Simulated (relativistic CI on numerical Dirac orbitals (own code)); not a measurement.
# Calculated levels, Og XCVII

Method of calculation: Dirac-Coulomb-Breit CI, orbitals from a KLI potential per configuration, model QED (radiative potential, 1s self-energy scaled to tabulated hydrogen-like ionisation energies up to Z = 110 and extrapolated), unscaled Slater integrals (own radial code, finite nucleus).

Configurations in the expansion (outside the closed core [Ne]): 3s²3p⁶3d⁴, 3s²3p⁵3d⁵, 3s²3p⁴3d⁶, 3s3p⁶3d⁵, 3p⁶3d⁶, 3s²3p⁶3d³4s, 3s3p⁵3d⁶, 3s²3p⁶3d³4p, 3s²3p⁶3d³4d, 3s²3p⁵3d⁴4s, 3s²3p⁶3d³4f, 3s²3p⁶3d²4s², 3s²3p⁶3d²4s4p, 3s²3p⁶3d²4s4d, 3s²3p⁵3d³4s², 3s²3p⁶3d²4p². Levels of other configurations are missing.

The lowest level is 3s²3p⁶3d⁴ ³P0, with 62 % of that term; Hund's rules for 3s²3p⁶3d⁴ give ⁵D with J = 0, of which the calculation keeps J, while another term leads.

```
No.   Configuration  Term  J   E (eV)   %  Landé g
  1       3s²3p⁶3d⁴    ³P  0     0.00  62         
  2       3s²3p⁶3d⁴    ³P  1   623.99  50    1.469
  3       3s²3p⁶3d⁴    ¹G  4   639.65  28    1.018
  4       3s²3p⁶3d⁴    ¹D  2   652.32  23    1.135
  5       3s²3p⁶3d⁴    ³F  3   657.20  33    1.054
  6      3p⁵3d⁵(2D)   ³F°  4  1202.82  32    1.232
  7      3p⁵3d⁵(2D)   ³P°  2  1214.24  23    1.190
  8      3p⁵3d⁵(2D)   ³D°  3  1232.88  30    1.219
  9       3s²3p⁶3d⁴    ⁵D  2  1261.22  64    1.345
 10       3s²3p⁶3d⁴    ⁵D  0  1264.43  68         
 11       3s²3p⁶3d⁴    ³H  4  1264.72  41    1.098
 12       3s²3p⁶3d⁴    ³H  5  1270.87  64    1.058
 13       3s²3p⁶3d⁴    ⁵D  3  1271.22  45    1.179
 14       3s²3p⁶3d⁴    ¹I  6  1272.37  59    1.034
 15      3p⁵3d⁵(2F)   ³D°  1  1286.32  32    1.037
 16       3s²3p⁶3d⁴    ³F  3  1288.60  43    0.994
 17       3s²3p⁶3d⁴    ³G  4  1288.85  47    1.005
 18       3s²3p⁶3d⁴    ³D  1  1289.54  49    0.976
 19       3s²3p⁶3d⁴    ³F  2  1295.50  34    1.034
 20       3s²3p⁶3d⁴    ³F  2  1320.59  59    0.907
 21       3s²3p⁶3d⁴    ³F  4  1328.97  64    1.140
 22       3s²3p⁶3d⁴    ¹D  2  1358.31  59    1.049
 23       3s²3p⁶3d⁴    ¹S  0  1394.99  66         
 24      3p⁵3d⁵(6S)   ⁷P°  4  1816.34  27    1.302
 25      3p⁵3d⁵(2H)   ³H°  6  1828.25  42    1.134
 26      3p⁵3d⁵(4D)   ⁵F°  5  1830.01  29    1.213
 27      3p⁵3d⁵(2F)   ³F°  3  1830.18  22    1.268
 28      3p⁵3d⁵(2H)   ³I°  7  1832.05  49    1.113
 29      3p⁵3d⁵(2F)   ³F°  2  1836.07  23    1.135
 30      3p⁵3d⁵(2F)   ³F°  4  1841.66  34    1.101
 31      3p⁵3d⁵(4P)   ³P°  1  1841.96  28    1.317
 32       3s²3p⁵3d⁵   ³F°  3  1845.57  21    1.192
 33      3p⁵3d⁵(2G)   ³H°  6  1854.56  46    1.108
 34      3p⁵3d⁵(2D)   ³F°  4  1858.92  44    1.167
 35      3p⁵3d⁵(2G)   ³G°  5  1861.88  35    1.110
 36      3p⁵3d⁵(2S)   ³P°  2  1862.11  22    1.301
 37      3p⁵3d⁵(2D)   ³D°  3  1864.02  33    1.183
 38      3p⁵3d⁵(4F)   ³G°  4  1864.72  25    1.136
 39      3p⁵3d⁵(2F)   ³G°  5  1866.88  41    1.089
 40      3p⁵3d⁵(4P)   ³D°  2  1875.21  32    1.110
 41      3p⁵3d⁵(2F)   ³D°  1  1879.87  36    0.888
 42      3p⁵3d⁵(2G)   ³F°  2  1889.30  23    1.138
 43      3p⁵3d⁵(2F)   ¹F°  3  1897.73  18    1.133
 44      3p⁵3d⁵(2F)   ³G°  5  1898.41  40    1.066
 45       3s²3p⁶3d⁴    ⁵D  4  1905.37  45    1.160
 46      3p⁵3d⁵(2D)   ³P°  0  1908.19  57         
 47      3p⁵3d⁵(2G)   ³F°  4  1908.51  31    1.086
 48       3s²3p⁶3d⁴    ⁵D  3  1908.78  43    1.228
 49      3p⁵3d⁵(2D)   ³D°  2  1910.51  36    1.137
 50       3s²3p⁶3d⁴    ³H  6  1913.54  59    1.063
 51       3s²3p⁶3d⁴    ³G  5  1916.09  64    1.106
 52      3p⁵3d⁵(2F)   ³D°  1  1918.14  24    1.200
 53       3s²3p⁶3d⁴    ³D  1  1919.70  37    1.094
 54      3p⁵3d⁵(2D)   ³P°  1  1930.29  40    1.018
 55      3p⁵3d⁵(2D)   ³F°  3  1931.39  32    1.034
 56      3p⁵3d⁵(2D)   ³F°  3  1931.99  31    1.036
 57      3p⁵3d⁵(2H)   ¹G°  4  1933.99  28    1.005
 58       3s²3p⁶3d⁴    ³F  2  1934.97  45    1.013
 59      3p⁵3d⁵(2F)   ³D°  2  1936.72  30    1.094
 60       3s²3p⁶3d⁴    ³D  3  1936.80  36    1.056
 61      3p⁵3d⁵(2D)   ³P°  0  1937.62  77         
 62      3p⁵3d⁵(2D)   ³F°  3  1946.38  29    1.019
 63      3p⁵3d⁵(2D)   ³D°  1  1950.00  27    1.235
 64       3s²3p⁶3d⁴    ¹S  0  1951.50  56         
 65      3p⁵3d⁵(2D)   ³D°  2  1953.20  31    1.044
 66       3s²3p⁶3d⁴    ¹G  4  1964.20  56    1.029
 67       3s²3p⁶3d⁴    ³F  3  1967.60  62    1.033
 68       3s²3p⁶3d⁴    ³P  1  1970.74  82    1.328
 69       3s²3p⁶3d⁴    ¹D  2  1972.51  44    1.091
 70  3p⁴(3P)3d⁶(3F)    ⁵G  6  2402.51  37    1.223
```

Energies count from the lowest computed level; ° marks odd parity. Percentages are summed over parent terms; the parents shown are those of the largest component, closed shells are left out there.

The mean weight of the leading LS term, summed over parents, in these 70 levels is 41 %, and that of the leading jj configuration (from the same eigenvectors) 100 %, so jj coupling describes them better and the LS labels are nominal.

At this charge energies of transitions that change n are usually good to better than 1 %, and those within a shell (Δn = 0) to a few per cent.

LS names give the leading component of a level, which can be under half, so a name can repeat, a term be missing and a line seem to break the LS rules.

The run behind this took 1 s of wall time on one thread (processor not recorded).
